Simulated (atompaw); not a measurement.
## Logarithmic derivatives: Mg, PAW (atompaw)

| Item | Value |
| --- | --- |
| Element | Mg (Z = 12) |
| Generator | atompaw 4.2.0.5 |
| Type | PAW |
| Functional | PBEsol |
| Relativity | scalar-relativistic |
| Frozen core | [He] |
| Valence charge | 10 |
| Reference configuration | 2s2 2p6 3s1.5 3p0 (charge +0.5) |
| Partial waves | 2s (bound); 3s (bound); 2p (bound); 3p (bound, empty); 3d channel at 0.05 Ry |
| Local potential | bessel scheme, radius 1.20 bohr |
| Core correction | smooth core density matched at 0.80 bohr |
| Augmentation charge | sinc compensation charge, radius 1.15 bohr; PAW radius 1.35 bohr; waves and projectors: bloechl |

The phase is arctan(r·u′/u) with u = r·R(r), unwrapped; energies in Ry, scanned from -8 to 5 Ry. A pole is an energy at which the radial function vanishes at the test radius. The pseudo phase is shifted by a multiple of π to meet the all-electron one at the reference energy, and phase errors are pseudo minus all-electron; the curves can meet again beyond the range given. Levels narrower than the energy grid can be missing from the lists of poles.

Problem. For each channel, where are the poles, and over which energies does the pseudopotential scatter like the atom?

Solution.

| channel | radius (bohr) | reference energy (Ry) | poles, all-electron | poles, pseudo | unbroken range about the reference energy with phases within 0.05 rad | phase error 1 Ry above the reference energy (rad) |
| --- | --- | --- | --- | --- | --- | --- |
| s | 1.35 | -0.58 | -5.43 | -5.43 | the whole range | +0.000 |
| p | 1.35 | -0.30 | -2.99 | -2.99 | the whole range | +0.000 |
| d | 1.35 | 0.05 | none | none | the whole range | +0.000 |

Phases in the p channel:

| E (Ry) | all-electron | pseudo |
| --- | --- | --- |
| -8.00 | 1.256 | 1.257 |
| -7.76 | 1.248 | 1.248 |
| -7.52 | 1.238 | 1.238 |
| -7.28 | 1.227 | 1.227 |
| -7.04 | 1.215 | 1.215 |
| -6.80 | 1.200 | 1.201 |
| -6.56 | 1.184 | 1.185 |
| -6.32 | 1.165 | 1.165 |
| -6.08 | 1.141 | 1.142 |
| -5.84 | 1.113 | 1.113 |
| -5.60 | 1.076 | 1.076 |
| -5.36 | 1.026 | 1.027 |
| -5.12 | 0.957 | 0.957 |
| -4.88 | 0.851 | 0.852 |
| -4.64 | 0.674 | 0.675 |
| -4.40 | 0.347 | 0.348 |
| -4.16 | -0.226 | -0.226 |
| -3.92 | -0.831 | -0.831 |
| -3.68 | -1.193 | -1.193 |
| -3.44 | -1.387 | -1.387 |
| -3.20 | -1.502 | -1.502 |
| -2.96 | -1.579 | -1.579 |
| -2.72 | -1.633 | -1.633 |
| -2.48 | -1.675 | -1.675 |
| -2.24 | -1.709 | -1.709 |
| -2.00 | -1.737 | -1.737 |
| -1.76 | -1.762 | -1.762 |
| -1.52 | -1.785 | -1.785 |
| -1.28 | -1.806 | -1.806 |
| -1.04 | -1.826 | -1.826 |
| -0.80 | -1.846 | -1.846 |
| -0.56 | -1.865 | -1.865 |
| -0.32 | -1.885 | -1.885 |
| -0.08 | -1.905 | -1.905 |
| 0.16 | -1.925 | -1.925 |
| 0.40 | -1.947 | -1.947 |
| 0.64 | -1.970 | -1.970 |
| 0.88 | -1.995 | -1.995 |
| 1.12 | -2.022 | -2.022 |
| 1.36 | -2.051 | -2.051 |
| 1.60 | -2.083 | -2.083 |
| 1.84 | -2.120 | -2.119 |
| 2.08 | -2.160 | -2.159 |
| 2.32 | -2.207 | -2.204 |
| 2.56 | -2.259 | -2.256 |
| 2.80 | -2.320 | -2.316 |
| 3.04 | -2.391 | -2.385 |
| 3.28 | -2.474 | -2.466 |
| 3.52 | -2.570 | -2.560 |
| 3.76 | -2.682 | -2.668 |
| 4.00 | -2.811 | -2.792 |
| 4.24 | -2.955 | -2.932 |
| 4.48 | -3.112 | -3.083 |
| 4.72 | -3.274 | -3.241 |
| 4.96 | -3.434 | -3.398 |

Cost: the atompaw run behind this took 0.64 s of wall time on one thread (processor not recorded).
